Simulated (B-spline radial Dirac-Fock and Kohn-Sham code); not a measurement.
# Form factor and incoherent scattering function of Am⁹³⁺

System: the Am⁹³⁺ ion in the configuration 1s2.

Method: configuration-average Dirac-Fock orbitals. Computed with an atomic code on a B-spline grid. f₀ is the Fourier transform of the spherical electron density, S the Waller-Hartree incoherent function, and s = sin θ/λ.

| s (Å⁻¹) | f₀ | S |
| --- | --- | --- |
| 0 | 2.000 | 0.000 |
| 0.05 | 2.000 | 0.000 |
| 0.1 | 2.000 | 0.000 |
| 0.15 | 2.000 | 0.000 |
| 0.2 | 2.000 | 0.000 |
| 0.25 | 2.000 | 0.000 |
| 0.3 | 2.000 | 0.001 |
| 0.35 | 2.000 | 0.001 |
| 0.4 | 1.999 | 0.001 |
| 0.45 | 1.999 | 0.001 |
| 0.5 | 1.999 | 0.002 |
| 0.6 | 1.999 | 0.003 |
| 0.7 | 1.998 | 0.003 |
| 0.8 | 1.998 | 0.004 |
| 0.9 | 1.997 | 0.006 |
| 1 | 1.997 | 0.007 |
| 1.1 | 1.996 | 0.008 |
| 1.2 | 1.995 | 0.010 |
| 1.4 | 1.993 | 0.014 |
| 1.6 | 1.991 | 0.018 |
| 1.8 | 1.989 | 0.022 |
| 2 | 1.986 | 0.028 |
| 2.5 | 1.978 | 0.043 |
| 3 | 1.969 | 0.061 |
| 3.5 | 1.958 | 0.083 |
| 4 | 1.946 | 0.107 |
| 5 | 1.916 | 0.164 |
| 6 | 1.881 | 0.231 |

f₀ starts at the number of electrons, 2. The sum of ⟨r²⟩ over the electrons is 0.0004725 bohr².
